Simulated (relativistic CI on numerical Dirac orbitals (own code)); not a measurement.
## Energy levels of Fm⁵⁵⁺

Calculated at this level of theory: Dirac-Coulomb-Breit CI, KLI orbitals optimised for each configuration, model QED (radiative potential, 1s self-energy scaled to tabulated hydrogen-like ionisation energies), unscaled Slater integrals (own radial code, finite nucleus).

Configuration list (outside the closed core [Ar] 3d10): 4s2.4p6.4d9, 4s2.4p6.4d8.4f, 4s2.4p5.4d10, 4s2.4p5.4d9.4f, 4s.4p6.4d10, 4s.4p6.4d9.4f, 4s2.4p6.4d8.5s, 4s2.4p6.4d7.4f.5s, 4s2.4p6.4d8.5p, 4s2.4p6.4d8.5d, 4s2.4p5.4d9.5s. Double excitations out of closed p, d and f shells are left out; levels of such configurations are missing from the list, as are those of other unlisted configurations, and high levels can miss mixing partners.

The lowest level is 4s2.4p6.4d9 2D_5/2, with 100 % of that term; Hund's rules for 4s2.4p6.4d9 give 2D with J = 5/2, in agreement.

```
No.   Configuration  Term     J   E (eV)    %     Next component (%)  Landé g
  1     4s2.4p6.4d9    2D   5/2    0.000  100                           1.191
  2     4s2.4p6.4d9    2D   3/2   84.888  100                           0.790
  3  4s2.4p6.4d8.4f   2F°   5/2  317.217   28                 26 4F°    1.134
  4  4s2.4p6.4d8.4f   4P°   3/2  319.402   35                 20 4D°    1.469
  5  4s2.4p6.4d8.4f   4F°   7/2  320.490   40                 19 2G°    1.145
  6  4s2.4p6.4d8.4f   2I°  13/2  323.555   45                 32 4I°    1.063
  7  4s2.4p6.4d8.4f   4G°   9/2  325.226   33                 22 2H°    1.098
  8  4s2.4p6.4d8.4f   2F°   5/2  325.696   38                 19 4F°    1.092
  9  4s2.4p6.4d8.4f   4H°  11/2  327.355   37                 29 2H°    1.091
 10  4s2.4p6.4d8.4f   2G°   7/2  330.683   34                 23 4F°    1.066
 11  4s2.4p6.4d8.4f   2D°   3/2  331.669   48                 23 4D°    0.908
 12  4s2.4p6.4d8.4f   2H°   9/2  334.617   37                 25 2G°    1.025
 13  4s2.4p6.4d8.4f   2P°   1/2  335.578   50                 46 4D°    0.411
 14  4s2.4p6.4d8.4f   4I°  15/2  345.650   83                 17 2K°    1.168
 15  4s2.4p6.4d8.4f   2F°   5/2  345.952   52                 23 4G°    0.896
 16  4s2.4p6.4d8.4f   2P°   1/2  346.247   47                 31 2S°    1.291
 17  4s2.4p6.4d8.4f   2G°   9/2  346.986   53                 32 4F°    1.155
 18  4s2.4p6.4d8.4f   4H°  13/2  349.216   69                 28 2I°    1.172
 19  4s2.4p6.4d8.4f   2P°   3/2  350.707   33    31 4s2.4p5.4d10 2P°    1.218
 20  4s2.4p6.4d8.4f   2F°   7/2  352.249   49                 23 4D°    1.145
 21  4s2.4p6.4d8.4f   2H°  11/2  352.828   47                 45 4G°    1.155
 22  4s2.4p6.4d8.4f   2G°   9/2  358.854   46                 37 4F°    1.153
 23  4s2.4p6.4d8.4f   2D°   5/2  362.213   47                 27 2F°    1.116
 24  4s2.4p6.4d8.4f   4G°  11/2  362.382   50                 41 2H°    1.158
 25  4s2.4p6.4d8.4f   2D°   3/2  365.317   37                 35 2P°    1.157
 26  4s2.4p6.4d8.4f   2G°   7/2  372.100   24                 23 4G°    1.087
 27  4s2.4p6.4d8.4f   2F°   5/2  372.536   26                 19 4F°    1.130
 28  4s2.4p6.4d8.4f   2F°   7/2  373.178   51                 22 4D°    1.145
 29    4s2.4p5.4d10   2P°   3/2  377.077   46  13 4s2.4p6.4d8.4f 2P°    1.351
 30  4s2.4p6.4d8.4f   4F°   3/2  398.897   76                 13 2D°    0.545
```

Energies count from the lowest computed level; ° marks odd parity.

The mean weight of the leading LS term, summed over parents, in these 30 levels is 49 %, and that of the leading jj configuration (from the same eigenvectors) 94 %, so jj coupling describes them better and the LS labels are nominal.

At this charge energies of transitions that change n are usually good to better than 1 %, and those within a shell (Δn = 0) to a few per cent.

LS names give the leading component of a level, which can be under half, so a name can repeat, a term be missing and a line seem to break the LS rules.

Run time: the calculation behind this took 0.57 s of wall time on one thread of Intel Xeon 6975P-C (Granite Rapids). The host was shared with other jobs, which can slow a run.
